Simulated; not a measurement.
Reactions of H₆O₂SiSn, SMILES `[OH][SnH2][O][SiH3]`.

Computed with an electronic-structure code on PBE0-D4/def2-TZVP structures; ΔE is electronic, products minus reactants. CCSD(T)/CBS is the MP2 limit (def2-TZVPP, def2-QZVPP) plus CCSD(T) − MP2 in def2-TZVPP, frozen cores. This one scheme is used for every species, atoms too. Functionals use def2-TZVPP. B3LYP here is the variant with VWN-RPA as its local correlation; programs differ in this. No spin–orbit coupling; open shells (•) take unrestricted orbitals. Spin–orbit coupling would lower the free atoms: a little for O, Si; strongly for Sn. def2 core potentials past Kr. For Br, Ge, In, Sn outer-core shells are correlated without core-valence functions, so the limit isn't a true one: a few kJ/mol of doubt a bond, and 10 to 20 or more in all where bonds break to atoms. Scalar relativity is left out up to krypton. One conformer a species, not always the lowest. Close contacts that the SMILES don't draw, and that count in the energies: S···Al 2.54 Å in `[AlH2][O]CS`; S···Al 2.50 Å in `[AlH2][O]CS[SiH3]`.

```json
{"reaction": "`[OH][SnH2][O][SiH3]` → H₂ + `[OH][Sn][O][SiH3]`", "CCSD(T)/CBS(def2) (kcal/mol)": "-8.1"}
{"reaction": "`[OH][SnH2][O][SiH3]` + `[OH][In]([OH])[SH]` → `[OH][SnH2][SH]` + `[OH][In]([OH])[O][SiH3]`", "CCSD(T)/CBS(def2) (kcal/mol)": "7.4"}
{"reaction": "`[OH][SnH2][O][SiH3]` + NH₃ → `[NH2][SnH2][OH]` + `O[SiH3]`", "CCSD(T)/CBS(def2) (kcal/mol)": "13.0"}
{"reaction": "`[OH][SnH2][O][SiH3]` + `CNC` → `C[N](C)[SnH2][OH]` + `O[SiH3]`", "CCSD(T)/CBS(def2) (kcal/mol)": "11.6"}
{"reaction": "`[OH][SnH2][O][SiH3]` + `C[CH2][GeH2][CH3]` → `C[CH2][GeH2][SiH3]` + `C[O][SnH2][OH]`", "CCSD(T)/CBS(def2) (kcal/mol)": "?"}
{"reaction": "`[OH][SnH2][O][SiH3]` + HBr → `[OH][SnH2][Br]` + `O[SiH3]`", "CCSD(T)/CBS(def2) (kcal/mol)": "-14.9"}
{"reaction": "`[OH][SnH2][O][SiH3]` → 6 H• + 2 O• + Si• + Sn•", "CCSD(T)/CBS(def2) (kcal/mol)": "750.4"}
{"reaction": "`[OH][SnH2][O][SiH3]` + `[AlH2][O]CS` → `[AlH2][O]CS[SiH3]` + `[OH][SnH2][OH]`", "CCSD(T)/CBS(def2) (kcal/mol)": "?"}
{"reaction": "`[OH][SnH2][O][SiH3]` + `[CH3][AlH][CH3]` → `[CH3][AlH][SnH2][OH]` + `CO[SiH3]`", "CCSD(T)/CBS(def2) (kcal/mol)": "?"}
{"reaction": "`[OH][SnH2][O][SiH3]` + H₂ → `[SiH3][O][SnH3]` + H₂O", "CCSD(T)/CBS(def2) (kcal/mol)": "3.1"}
```

**Question.** Fill in the missing values. (Estimate.)

**Answer.** Computed: `[OH][SnH2][O][SiH3]` + `C[CH2][GeH2][CH3]` → `C[CH2][GeH2][SiH3]` + `C[O][SnH2][OH]`: +43.8 kcal/mol; `[OH][SnH2][O][SiH3]` + `[AlH2][O]CS` → `[AlH2][O]CS[SiH3]` + `[OH][SnH2][OH]`: +11.3 kcal/mol; `[OH][SnH2][O][SiH3]` + `[CH3][AlH][CH3]` → `[CH3][AlH][SnH2][OH]` + `CO[SiH3]`: +24.6 kcal/mol.

Largest T1 diagnostic: 0.016, for `[OH][Sn][O][SiH3]`.

Wall times of runs on species here (2 to 14 atoms): PBE0-D4/def2-TZVPP single point (24 runs), 0.05 to 4.9 s each on 2 to 4 threads, plus one NVIDIA H100 GPU for 2 of the runs; CCSD(T)/def2-QZVPP single point (4 runs), 0.15 to 10 s each on 2 threads; MP2/def2-QZVPP single point (20 runs), 3.3 to 34 s each on 2 to 4 threads, plus one NVIDIA H100 GPU for 3 of the runs; PBE0-D4/def2-TZVP relaxation (24 runs), 0.15 s to 2.5 min each on 2 to 4 threads, plus one NVIDIA H100 GPU for 3 of the runs; CCSD(T)/def2-TZVPP single point (24 runs), 0.1 s to 4.8 min each on 2 to 4 threads, plus one NVIDIA H100 GPU for 3 of the runs; PBE0-D4/def2-TZVP vibrational analysis (19 runs), 0.15 s to 3.9 min each on 2 to 4 threads. They ran on various AMD EPYC and Arm Neoverse processors (where recorded). Some hosts and some GPUs were shared, so the times are rough. The program was a development build.
